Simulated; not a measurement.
Reactions of `C[NH][GeH]([F])[Cl]`.

Program: an electronic-structure code. Geometries: PBE0-D4/def2-TZVP. ΔE: electronic, gas phase. CBS: MP2 limit from def2 TZ/QZ plus the TZ coupled-cluster correction, frozen cores. This one scheme is used for every species. Functionals use def2-TZVPP. Elements past krypton have def2 core potentials. For Ge, Se, Sn outer-core shells are correlated without core-valence functions, which leaves a few kJ/mol of doubt a bond. Scalar relativity is left out up to krypton. One conformer a species, not always the lowest.

```
                                                                           reaction  ωB97M-V (kcal/mol)  CCSD(T)/CBS(def2) (kcal/mol)
`C[NH][GeH]([F])[Cl]` + `N[SiH](N)[SiH3]` → `C[NH][GeH2][F]` + `N[Si](N)([SiH3])Cl`               -10.6                         -10.7
 `C[NH][GeH]([F])[Cl]` + `ClC[SiH2][GeH3]` → `[F][GeH]([Cl])[GeH3]` + `CN[SiH2]CCl`               -11.3                          -9.8
                       `C[NH][GeH]([F])[Cl]` + NH₃ → `[NH2][GeH]([F])[Cl]` + CH₃NH₂                 0.1                           0.7
                 `C[NH][GeH]([F])[Cl]` + `N=C=O` → `O=C=[N][GeH]([F])[Cl]` + CH₃NH₂                -5.7                          -5.5
  `C[NH][GeH]([F])[Cl]` + `F[SiH2][SnH3]` → `F[SiH2][GeH]([F])[Cl]` + `C[NH][SnH3]`                13.1                          12.7
           `C[NH][GeH]([F])[Cl]` + `C=NC1C=N1` → `C=[N][GeH]([F])[Cl]` + `CNC1C=N1`                 3.1                           3.6
                         `C[NH][GeH]([F])[Cl]` + H–F → `[F][GeH]([F])[Cl]` + CH₃NH₂               -10.5                          -8.0
                              `C[NH][GeH]([F])[Cl]` + H₂ → `[F][GeH2][Cl]` + CH₃NH₂                 1.2                           2.2
             `C[NH][GeH]([F])[Cl]` + `NC[SeH]` → `CNC[SeH]` + `[NH2][GeH]([F])[Cl]`                -3.8                          -3.6
```

Largest T1 diagnostic: 0.018, for `N=C=O`.

Wall-clock times of runs on species here (2 to 13 atoms): PBE0-D4/def2-TZVPP single point (24 runs), 0.05 to 7 s each on 2 to 4 threads; PBE0-D4/def2-TZVP vibrational analysis (19 runs), 0.15 s to 4.4 min each on 2 to 4 threads, plus one NVIDIA H100 GPU for one of the runs. They ran on various AMD EPYC, Arm Neoverse and Intel Xeon processors (where recorded). Some hosts and some GPUs were shared, and the program was a development build.
